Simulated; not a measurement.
Isolated molecules relaxed with PBE0-D4/def2-TZVP; ΔE leaves out vibrations. CBS: MP2 limit from def2 TZ/QZ plus the TZ coupled-cluster correction, frozen cores. This one scheme is used for every species. Functionals use def2-TZVPP. One conformer a species, not always the lowest.

`CB(S)S` + `C[CH](C)[AlH][OH]` → `CB(O)S` + `C[CH](C)[AlH][SH]`  (redistribution)

`CB(S)S`:

Cartesian coordinates in Å:
```
C -0.762 -0.641 -0.633
B 0.321 0.051 0.262
S 0.464 1.840 0.416
S 1.469 -0.990 1.174
H -1.766 -0.344 -0.314
H -0.657 -0.319 -1.674
H -0.710 -1.731 -0.610
H -0.550 2.165 -0.403
H 2.192 -0.032 1.781
```

`C[CH](C)[AlH][OH]`:

Cartesian coordinates in Å:
```
C 1.112 -1.150 -0.600
C -0.117 -0.250 -0.461
C -1.165 -0.867 0.464
Al 0.364 1.588 0.025
O -0.734 2.455 0.992
H 1.604 -1.309 0.365
H 1.860 -0.734 -1.280
H 0.838 -2.141 -0.981
H -0.569 -0.158 -1.462
H -0.771 -1.007 1.475
H -2.056 -0.243 0.552
H -1.480 -1.854 0.104
H 1.700 2.309 -0.451
H -0.588 3.362 1.258
```

`CB(O)S`:

```xyz
9

C    -0.770   -0.046    0.800
B     0.171    0.214   -0.423
O    -0.153    1.188   -1.313
S     1.699   -0.749   -0.714
H    -1.174   -1.062    0.770
H    -0.226    0.045    1.745
H    -1.606    0.655    0.814
H     0.463    1.295   -2.043
H     1.596   -1.540    0.363
```

`C[CH](C)[AlH][SH]`:

Cartesian coordinates in Å:
```
C 0.610 0.194 1.557
C 0.100 -0.495 0.288
C -1.390 -0.244 0.081
Al 1.238 -0.014 -1.243
S 0.396 0.888 -3.051
H 0.485 1.280 1.502
H 1.670 -0.005 1.743
H 0.055 -0.144 2.440
H 0.249 -1.578 0.420
H -1.971 -0.559 0.955
H -1.786 -0.783 -0.784
H -1.600 0.820 -0.071
H 2.809 -0.222 -1.254
H -0.864 0.861 -2.584
```

| level | ΔE (kcal/mol) | difference from CCSD(T)/CBS |
| --- | --- | --- |
| PBE-D4 | -7.2 | -0.2 |
| r2SCAN-D4 | -7.3 | -0.3 |
| PBE0-D4 | -7.9 | -0.9 |
| B2PLYP | -6.7 | 0.3 |
| PBE | -7.3 | -0.3 |
| r2SCAN | -7.3 | -0.3 |
| HF/def2-TZVPP | -9.4 | -2.4 |
| MP2/def2-TZVPP | -6.0 | 1.0 |
| SCS-MP2/def2-TZVPP | -6.2 | 0.8 |
| CCSD/def2-TZVPP | -7.4 | -0.4 |
| CCSD(T)/def2-TZVPP | -7.2 | -0.2 |
| MP2/def2-QZVPP | -5.8 | 1.2 |
| SCS-MP2/def2-QZVPP | -6.1 | 0.9 |
| HF/CBS(def2) | -9.3 | -2.3 |
| MP2/CBS(def2) | -5.8 | 1.2 |
| CCSD/CBS(def2) | -7.2 | -0.2 |
| CCSD(T)/CBS | -7.0 | 0 |

Largest T1 diagnostic among the species: 0.013.

In def2-TZVPP, CCSD(T) changes the Hartree–Fock value by +2.3 kcal/mol (the triples alone add +0.3 kcal/mol) and MP2 changes it by +3.5 kcal/mol.

CCSD(T)/CBS has its own doubt, a few kJ/mol and more with outer-core shells, so smaller differences from it don't rank the levels.

Wall-clock times of runs on species here (9 to 14 atoms): PBE-D4/def2-TZVPP single point (4 runs), 1.7 to 6 s each on 2 to 4 threads; PBE0-D4/def2-TZVPP single point (4 runs), 1.9 to 4.7 s each on 2 to 4 threads; CCSD(T)/def2-QZVPP single point, 13 s on one NVIDIA H100 GPU, with 2 threads; MP2/def2-QZVPP single point (3 runs), 15 to 40 s each on 2 to 4 threads; CCSD(T)/def2-TZVPP single point (4 runs), 10 s to 15 min each on 2 to 4 threads, plus one NVIDIA H100 GPU for one of the runs; PBE0-D4/def2-TZVP vibrational analysis (3 runs), 87 s to 4.6 min each on 2 to 4 threads. They ran on various AMD EPYC and Arm Neoverse processors (where recorded). Some hosts and some GPUs were shared, so the times are rough. The program was a development build.
